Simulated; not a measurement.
H$_{2}$B$_{3}$O$_{3}$, charge +1, singlet, geometry from GFN2-xTB (a state made from the parent by changing its charge); the program with B3LYP/STO-3G.

Starting point, a job that works:

Input for the program:
Input:
```yaml
crystal:
  periodic: [false, false, false]
  atoms:
    - {symbol: B, position_ang: [0.72387614, 0.90392805, -0.38344766]}
    - {symbol: O, position_ang: [1.41431726, -0.11865209, -0.12439755]}
    - {symbol: B, position_ang: [0.56999882, -1.20043782, 0.33195212]}
    - {symbol: O, position_ang: [-0.72807143, -0.90916684, 0.38566997]}
    - {symbol: B, position_ang: [-1.34809318, 0.22880569, 0.08021571]}
    - {symbol: O, position_ang: [-0.47623294, 1.29006897, -0.37251929]}
    - {symbol: H, position_ang: [1.07910461, -2.20877624, 0.60727368]}
    - {symbol: H, position_ang: [-2.48811664, 0.44929637, 0.13910038]}
basis:
  gaussian:
    orbitals: STO-3G
hamiltonian:
  xc: b3lyp
total_charge: 1
```

It converges to -297.37863 Eh.

Edit:
Input:
```diff
   atoms:
-    - {symbol: B, position_ang: [0.72387614, 0.90392805, -0.38344766]}
-    - {symbol: O, position_ang: [1.41431726, -0.11865209, -0.12439755]}
-    - {symbol: B, position_ang: [0.56999882, -1.20043782, 0.33195212]}
-    - {symbol: O, position_ang: [-0.72807143, -0.90916684, 0.38566997]}
-    - {symbol: B, position_ang: [-1.34809318, 0.22880569, 0.08021571]}
-    - {symbol: O, position_ang: [-0.47623294, 1.29006897, -0.37251929]}
-    - {symbol: H, position_ang: [1.07910461, -2.20877624, 0.60727368]}
-    - {symbol: H, position_ang: [-2.48811664, 0.44929637, 0.13910038]}
+    - {symbol: B, position_ang: [1.36792765, 1.70817645, -0.72461106]}
+    - {symbol: O, position_ang: [2.67267227, -0.22421995, -0.23507730]}
+    - {symbol: B, position_ang: [1.07714166, -2.26849871, 0.62729859]}
+    - {symbol: O, position_ang: [-1.37585560, -1.71807633, 0.72881062]}
+    - {symbol: B, position_ang: [-2.54752690, 0.43238009, 0.15158572]}
+    - {symbol: O, position_ang: [-0.89994983, 2.43787704, -0.70395943]}
+    - {symbol: H, position_ang: [2.03921217, -4.17398216, 1.14758094]}
+    - {symbol: H, position_ang: [-4.70185902, 0.84904709, 0.26286162]}
 basis:
```

Problem. Predict the outcome of the edited job.

Solution. Coordinates in bohr were typed under position_ang. The run ends without an error, but with the wrong result: -295.72740 Eh against -297.37863 Eh for the correct input (1036.2 kcal/mol).

Edit:
Input:
```diff
 hamiltonian:
-  xc: b3lyp
+  xc: b3lyyp
 total_charge: 1
```

Problem. What does the program do after this edit?

Solution. The functional is misspelt as b3lyyp. The program stops before any SCF cycle: `Error: YAML parse error: error: line 16 column 7: hamiltonian.xc: unknown variant 'b3lyyp', expected one of 'lda', 'lda-pw', 'pw92', 'pbe', 'pbesol', 'rpbe', 'revpbe', 'blyp', 'pbe0', 'revpbe0', 'b3lyp', 'b3lyp5', 'hse06', 'wpbeh', 'hiss', 'lc_wpbe', 'cam_b3ly`.

Edit:
```diff
 total_charge: 1
+magnetization: {spin_polarized: true, initial_magnetization: 2}
```

Problem. Predict the outcome of the edited job.

Solution. 2 unpaired electrons were typed, another state of the same parity. The run ends without an error, but with the wrong result: -297.16673 Eh against -297.37863 Eh for the correct input (133.0 kcal/mol). Signs: <S^2> 2.00 in place of 0.00.

Edit:
```diff
 crystal:
-  periodic: [false, false, false]
+  periodic: [true, true, true]
   atoms:
```

Problem. What does the program do after this edit?

Solution. periodic was left true beside a Gaussian basis. The program stops before any SCF cycle: `Error: YAML parse error: error: line 2 column 3: crystal: missing field 'lattice' (a structure is typed as 'lattice' and 'atoms', a molecule's as 'atoms' in Å alone, or read from a run's directory, 'checkpoint')`.
